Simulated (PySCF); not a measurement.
C₃H₄N₂OS.
Atom-mapped SMILES: `[CH3:1][S:2][c:3]1[n:4][n:5][cH:6][o:7]1`

Structure used (GFN2-xTB), in Å, numbered top down from 1:
```
atom  x, y, z in Å
C1    -2.1826    0.1463    0.2009
S2    -1.0840   -1.2905    0.0421
C3     0.4054   -0.4382   -0.0517
N4     0.5856    0.8488   -0.0128
N5     1.9137    1.0490   -0.1190
C6     2.4674   -0.1061   -0.2164
O7     1.5686   -1.1135   -0.1815
H8    -3.1921   -0.2433    0.2763
H9    -1.9124    0.7001    1.0932
H10   -2.0734    0.7731   -0.6773
H11    3.5093   -0.3230   -0.3154
```

Definitions: NICS(0) = −σiso at the ring centroid; NICS(1) = −σiso and NICS(1)zz = −σzz at ±1 Å along the ring normal z. Level: GIAO PBE0/pcSseg-1 (PySCF, non-relativistic, gas phase) on the GFN2-xTB geometry, one conformer.

Ring bond lengths (Å), with Mayer bond orders in brackets: C3–N4 1.300 (1.58), N4–N5 1.347 (1.17), N5–C6 1.285 (1.74), C6–O7 1.350 (1.08), O7–C3 1.351 (1.05).

Q: What do the NICS probes read (ppm)?

A: 
```tsv
ring	type	NICS(0)	NICS(1), two faces	NICS(1)zz, two faces	rms pucker (Å)	centre to ring atoms, mean (Å)
C3–N4–N5–C6–O7	5-membered ring with 2 N and O; formal bonds all aromatic	-9.8	-10.0 / -10.0	-25.9 / -25.9	0.00	1.13
```

Q: What do they say, and how far can they be read as aromaticity?

A: 
- C3–N4–N5–C6–O7: mean NICS(1)zz -25.9 ppm, shielded, aromatic by this magnetic criterion (flat ring, no four-coordinate atom).

Q: And the bond-length index? Use HOMA with the parameters of Krygowski (1993).

A: 
- C3–N4–N5–C6–O7: HOMA 0.43; the largest term is that of O7–C3, α(R − Ropt)² = 1.17.

Run time: the PBE0/pcSseg-1 NMR shielding run behind this (11 atoms in its input) needed 24 s on one thread (processor not recorded).
